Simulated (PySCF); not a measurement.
NICS in rings of unrelated molecules.

Probes without a nucleus sit at each ring's centroid and 1 Å off its mean plane on both sides; NICS is minus the shielding there, NICSzz its component along the normal. Level: GIAO PBE0/pcSseg-1 (PySCF, non-relativistic, gas phase) on the GFN2-xTB geometries, one conformer each. Atom numbers follow the mapped SMILES.

Task: Order these rings by mean NICS(1)zz, lowest (most negative) first (ppm).
A. ring C3–C4–C5–C6–C7–C8–C10 in `[F:1][CH2:2][C@@H:3]1[CH2:4][CH2:5][CH2:6][CH2:7][C@H:8]([F:9])[CH2:10]1`
B. ring C3–C4–C5–Si6 in `[NH2:1][CH2:2][C@H:3]1[CH2:4][CH2:5][Si:6]1([NH2:7])[NH2:8]`
C. ring C4–C5–N7–C9–C10 in `[CH3:1]/[N:2]=[CH:3]\[C:4]1=[C:5]([F:6])[N:7]([CH3:8])[CH2:9][CH2:10]1`
D. ring C4–C5–N6–N7–C8 in `[CH3:1]/[N:2]=[CH:3]/[c:4]1[cH:5][n-:6][n:7][c:8]1[F:9]` (charge -1)
E. ring C3–C4–N5–C6–S8 in `[CH3:1][O:2][c:3]1[cH:4][n:5][c:6]([Cl:7])[s:8]1`

Result: D (-24.4), E (-21.1), C (0.1), B (2.3), A (3.5).

```
                 SMILES                                                     ring  NICS(0)  NICS(1)  NICS(1)zz  HOMA  rms pucker (Å)  ring atoms with four or more neighbours
      C/N=C/c1c[n-]nc1F      5-membered ring with 2 N; formal bonds all aromatic    -10.1    -10.2      -24.4  0.86            0.00                                        0
          COc1cnc(Cl)s1  5-membered ring with N and S; formal bonds all aromatic    -12.2     -9.9      -21.1  0.67            0.00                                        0
   C/N=C\C1=C(F)N(C)CC1  5-membered ring with N; formal bonds 1 double, 4 single     -6.5     -2.3        0.1     –            0.07                                        2
    NC[C@H]1CC[Si]1(N)N         4-membered ring with Si; formal bonds all single     -0.6     -1.3        2.3     –            0.05                                        4
FC[C@@H]1CCCC[C@H](F)C1           7-membered carbocycle; formal bonds all single     -4.0     -3.0        3.5     –            0.33                                        7
```

NICS(0) gives another order. The isotropic NICS(1) gives another order. HOMA uses Krygowski's 1993 parameters; it is left out where a ring has a four-coordinate atom, a triple bond, no multiple bond or a kind of bond without parameters. NICS(1) and NICS(1)zz are means over the two faces.

Time and hardware: 5 timed runs behind this (PBE0/pcSseg-1 NMR shielding; inputs of 12 to 24 atoms) took 20 to 96 s of wall time each (median 44 s), on one thread of various Arm Neoverse and Intel Xeon processors. The hosts were shared with other jobs.
